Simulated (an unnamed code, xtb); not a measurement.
One start, two levels: [boric acid]+ (intended: bonds 3 B–O, 3 H–O), torsions set: O1-B2-O3-H6 = -60 deg, O1-B2-O4-H7 = 180 deg.

```xyz
7

O      0.9615    -0.9051     0.4902
B      0.2196     0.0809    -0.0578
O     -1.0221     0.3285     0.4708
O      0.7564     0.7657    -1.0994
H      0.5238    -1.3459     1.2175
H     -1.6578    -0.3848     0.4552
H      0.2188     1.4608    -1.4764
```
Charge +1, spin multiplicity 2.

With GFN2-xTB in xtb 6.7.1 the first stationary point (minimum) lies 8.71 kcal/mol below the start; the intended bonds are there; point group C1.

Problem. What does PBE0/def2-TZVP, unrestricted in the unnamed code give from the same start?

Solution. The same connectivity: the first stationary point (minimum) lies 13.3 kcal/mol below the start; the intended bonds are there; point group C1.
Bond lengths (Å): O1–B2 1.407, O1–H5 0.978, B2–O3 1.390, B2–O4 1.297, O3–H6 0.975, O4–H7 0.966; angles (°): B2–O1–H5 119.1, O1–B2–O3 100.2, O1–B2–O4 126.1, O3–B2–O4 133.6, B2–O3–H6 121.1, B2–O4–H7 122.0. GFN2-xTB: This xTB method has no spin polarisation; the multiplicity only sets the occupations.
PBE0: <S²> = 0.76. Bonds are judged by distance (1.2 times the sum of covalent radii, 1.32 for bridging hydrogen, 1.5 where pieces are held stiffly; atoms across a flat four-ring of two O, N, S or halogen bridges, and doubly bridged s-block atoms, are not joined).
